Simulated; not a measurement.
Results of a calculation; reference values are marked as such.
Neutral flerovium, configuration [Rn] 5f14 6d9 7s2 7p2 6f1 (a chosen configuration; the ground configuration is not known).

Code: a radial shooting solver on a logarithmic mesh with Libxc functionals. Model: Dirac Kohn-Sham, PBE, spin-unpolarised, spherical densities, point nucleus; open shells fill j = l - 1/2 first.

Energy parts (hartree):
part                        energy
total                  -49960.9508
kinetic                 75267.7761
electron-nucleus      -142095.3430
Hartree                 17600.2468
exchange-correlation     -733.6308

Orbitals (lengths in bohr, moments of r in powers of bohr; r(max) is where P^2 peaks):
[
 {"orbital": "1s1/2", "occ.": "2", "eigenvalue (hartree)": "-7459.518", "r(max)": "0.004909"},
 {"orbital": "2s1/2", "occ.": "2", "eigenvalue (hartree)": "-1530.509", "r(max)": "0.03308"},
 {"orbital": "2p1/2", "occ.": "2", "eigenvalue (hartree)": "-1481.805", "r(max)": "0.02136"},
 {"orbital": "2p3/2", "occ.": "4", "eigenvalue (hartree)": "-1036.862", "r(max)": "0.03385"},
 {"orbital": "3s1/2", "occ.": "2", "eigenvalue (hartree)": "-411.5993", "r(max)": "0.09591"},
 {"orbital": "3p1/2", "occ.": "2", "eigenvalue (hartree)": "-390.3725", "r(max)": "0.08736"},
 {"orbital": "3p3/2", "occ.": "4", "eigenvalue (hartree)": "-282.3334", "r(max)": "0.1115"},
 {"orbital": "3d3/2", "occ.": "4", "eigenvalue (hartree)": "-253.4385", "r(max)": "0.08413"},
 {"orbital": "3d5/2", "occ.": "6", "eigenvalue (hartree)": "-235.6002", "r(max)": "0.08992"},
 {"orbital": "4s1/2", "occ.": "2", "eigenvalue (hartree)": "-118.8260", "r(max)": "0.2129"},
 {"orbital": "4p1/2", "occ.": "2", "eigenvalue (hartree)": "-108.8917", "r(max)": "0.2078"},
 {"orbital": "4p3/2", "occ.": "4", "eigenvalue (hartree)": "-77.92717", "r(max)": "0.2518"},
 {"orbital": "4d3/2", "occ.": "4", "eigenvalue (hartree)": "-63.81822", "r(max)": "0.2378"},
 {"orbital": "4d5/2", "occ.": "6", "eigenvalue (hartree)": "-58.97043", "r(max)": "0.2489"},
 {"orbital": "4f5/2", "occ.": "6", "eigenvalue (hartree)": "-40.48045", "r(max)": "0.2029"},
 {"orbital": "4f7/2", "occ.": "8", "eigenvalue (hartree)": "-39.04605", "r(max)": "0.2075"},
 {"orbital": "5s1/2", "occ.": "2", "eigenvalue (hartree)": "-31.62900", "r(max)": "0.4236"},
 {"orbital": "5p1/2", "occ.": "2", "eigenvalue (hartree)": "-27.25840", "r(max)": "0.4282"},
 {"orbital": "5p3/2", "occ.": "4", "eigenvalue (hartree)": "-18.28552", "r(max)": "0.5102"},
 {"orbital": "5d3/2", "occ.": "4", "eigenvalue (hartree)": "-12.30930", "r(max)": "0.5257"},
 {"orbital": "5d5/2", "occ.": "6", "eigenvalue (hartree)": "-11.06858", "r(max)": "0.5481"},
 {"orbital": "5f5/2", "occ.": "6", "eigenvalue (hartree)": "-3.98112", "r(max)": "0.5842"},
 {"orbital": "5f7/2", "occ.": "8", "eigenvalue (hartree)": "-3.71055", "r(max)": "0.5963"},
 {"orbital": "6s1/2", "occ.": "2", "eigenvalue (hartree)": "-6.26709", "r(max)": "0.8331"},
 {"orbital": "6p1/2", "occ.": "2", "eigenvalue (hartree)": "-4.67800", "r(max)": "0.8742"},
 {"orbital": "6p3/2", "occ.": "4", "eigenvalue (hartree)": "-2.71886", "r(max)": "1.066"},
 {"orbital": "6d3/2", "occ.": "4", "eigenvalue (hartree)": "-0.96423", "r(max)": "1.251"},
 {"orbital": "6d5/2", "occ.": "5", "eigenvalue (hartree)": "-0.80018", "r(max)": "1.325"},
 {"orbital": "6f5/2", "occ.": "1", "eigenvalue (hartree)": "-0.01589", "r(max)": "16.54"},
 {"orbital": "6f7/2", "occ.": "0", "eigenvalue (hartree)": "-0.01589", "r(max)": "16.54"},
 {"orbital": "7s1/2", "occ.": "2", "eigenvalue (hartree)": "-0.78727", "r(max)": "1.856"},
 {"orbital": "7p1/2", "occ.": "2", "eigenvalue (hartree)": "-0.43686", "r(max)": "2.142"},
 {"orbital": "7p3/2", "occ.": "0", "eigenvalue (hartree)": "-0.24200", "r(max)": "2.846"}
]

The highest occupied level is 6f5/2 at -0.432 eV. The configuration is held as typed, so some empty levels lie below it. The density falls to 0.001 e/bohr^3 at r = 4.17 bohr.

The calculation behind this took 0.27 s of wall time on one thread of Arm Neoverse V2. The host was shared, so the time is rough.
